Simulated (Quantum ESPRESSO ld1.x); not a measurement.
The fermium ion Fm10+, 90 electrons, occupied as [Rn] 5f4.

Calculated with ld1.x of Quantum ESPRESSO 7.5: Dirac Kohn-Sham, PBEsol, spin-unpolarised, spherical densities, point nucleus; open shells are shared between the two j in proportion to 2j + 1.

Energy parts (eV):
total: -949340
kinetic: 1231612
electron-nucleus: -2498851
Hartree: 332743
exchange-correlation: -14844

Orbitals (lengths in bohr, moments of r in powers of bohr; r(90%) holds 90 % of the orbital's charge):
| orbital | occ. | eigenvalue (eV) | r(90%) | <r^4> | <r^2> |
|---|---|---|---|---|---|
| 1s1/2 | 2 | -142708 | 0.0224 | 1.231e-07 | 0.0002040 |
| 2s1/2 | 2 | -27685.5 | 0.0787 | 0.00001597 | 0.002965 |
| 2p1/2 | 2 | -26755.4 | 0.0677 | 8.901e-06 | 0.002004 |
| 2p3/2 | 4 | -20902.9 | 0.0828 | 0.00001970 | 0.003161 |
| 3s1/2 | 2 | -7309.15 | 0.191 | 0.0005679 | 0.01929 |
| 3p1/2 | 2 | -6889.72 | 0.184 | 0.0004748 | 0.01718 |
| 3p3/2 | 4 | -5511.64 | 0.212 | 0.0008441 | 0.02322 |
| 3d3/2 | 4 | -4876.43 | 0.188 | 0.0005223 | 0.01723 |
| 3d5/2 | 6 | -4612.21 | 0.196 | 0.0006116 | 0.01880 |
| 4s1/2 | 2 | -2085.84 | 0.399 | 0.01105 | 0.08789 |
| 4p1/2 | 2 | -1893.12 | 0.400 | 0.01103 | 0.08680 |
| 4p3/2 | 4 | -1518.32 | 0.454 | 0.01835 | 0.1125 |
| 4d3/2 | 4 | -1221.04 | 0.456 | 0.01831 | 0.1094 |
| 4d5/2 | 6 | -1154.60 | 0.471 | 0.02091 | 0.1172 |
| 4f5/2 | 6 | -763.188 | 0.463 | 0.01932 | 0.1057 |
| 4f7/2 | 8 | -744.690 | 0.470 | 0.02057 | 0.1093 |
| 5s1/2 | 2 | -620.082 | 0.793 | 0.1746 | 0.3545 |
| 5p1/2 | 2 | -540.333 | 0.821 | 0.1998 | 0.3766 |
| 5p3/2 | 4 | -440.717 | 0.929 | 0.3270 | 0.4823 |
| 5d3/2 | 4 | -324.285 | 1.02 | 0.4651 | 0.5648 |
| 5d5/2 | 6 | -308.921 | 1.05 | 0.5300 | 0.6032 |
| 5f5/2 | 1.71429 | -175.152 | 1.31 | 1.243 | 0.8844 |
| 5f7/2 | 2.28571 | -172.203 | 1.33 | 1.320 | 0.9119 |
| 6s1/2 | 2 | -217.124 | 1.57 | 2.685 | 1.403 |
| 6p1/2 | 2 | -188.648 | 1.67 | 3.475 | 1.590 |
| 6p3/2 | 4 | -164.205 | 1.87 | 5.453 | 1.999 |

The highest occupied level is 6p3/2 at -164.20 eV. The density falls to 0.001 e/bohr^3 at r = 2.65 bohr.

Time and hardware: the run behind this needed 0.8 s of wall time on one thread (processor not recorded).
